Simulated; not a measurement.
Computed with an electronic-structure code on PBE0-D4/def2-TZVP structures; ΔE is electronic, products minus reactants. CBS: MP2 limit from def2 TZ/QZ plus the TZ coupled-cluster correction, frozen cores. This one scheme is used for every species. Functionals use def2-TZVPP. Elements past krypton have def2 core potentials. For Sb outer-core shells are correlated without core-valence functions, which leaves a few kJ/mol of doubt a bond. Each species was taken in one conformer, which may not be the lowest.

`N#C[SiH2]P` + `[OH][SbH2]` → `P[O][SbH2]` + `N#C[SiH3]`  (cleavage of the P–Si bond)

| level | ΔE (kcal/mol) |
| --- | --- |
| ωB97X-V | 6.6 |
| B2PLYP | 6.2 |
| r2SCAN | 9.1 |
| MP2/def2-TZVPP | 7.3 |

What does CCSD(T)/CBS give? (Estimate.)

Computed: +7.4 kcal/mol. The listed levels differ from it by -0.8, -1.2, 1.7, -0.1 kcal/mol.

What do rigid-rotor, harmonic-oscillator terms from PBE0-D4/def2-TZVP frequencies (298.15 K, 1 bar) make of the CCSD(T)/CBS value? (Best estimate.)

Computed: ΔZPE = -1.2 kcal/mol, ΔH = +6.1 kcal/mol, ΔS = -2 J/(mol·K), ΔG = +6.3 kcal/mol. Modes under 50 cm⁻¹ make the entropy rough.

Largest T1 diagnostic among the species: 0.015.

From BLYP to BHLYP (50 % exact exchange), in def2-TZVPP and without D4, ΔE moves by −1.6 kcal/mol. Leaving LDA and LC-ωPBE aside and taking each functional with its dispersion term where it has one, the values, not all of them listed here, spread over 5.7 kcal/mol, from BHLYP-D4 to PBE-D4. In def2-TZVPP, CCSD(T) changes the Hartree–Fock value by +5.2 kcal/mol (the triples alone add +0.6 kcal/mol) and MP2 changes it by +5.1 kcal/mol.

CCSD(T)/CBS has its own doubt, a few kJ/mol and more with outer-core shells, so smaller differences from it don't rank the levels.

Wall times of runs on species here (5 to 8 atoms): PBE0-D4/def2-TZVPP single point (4 runs), 0.65 to 2.9 s each; PBE-D4/def2-TZVPP single point (4 runs), 0.7 to 2.9 s each; BHLYP-D4/def2-TZVPP single point (4 runs), 0.7 to 3.2 s each; wB97X-V/def2-TZVPP single point (4 runs), 2.1 to 9 s each; CCSD(T)/def2-TZVPP single point (4 runs), 4.8 to 66 s each; PBE0-D4/def2-TZVP vibrational analysis (4 runs), 17 s to 1.8 min each. They ran on 2 to 4 threads of various AMD EPYC and Arm Neoverse processors. The hosts were shared with other jobs. The program was a development build.
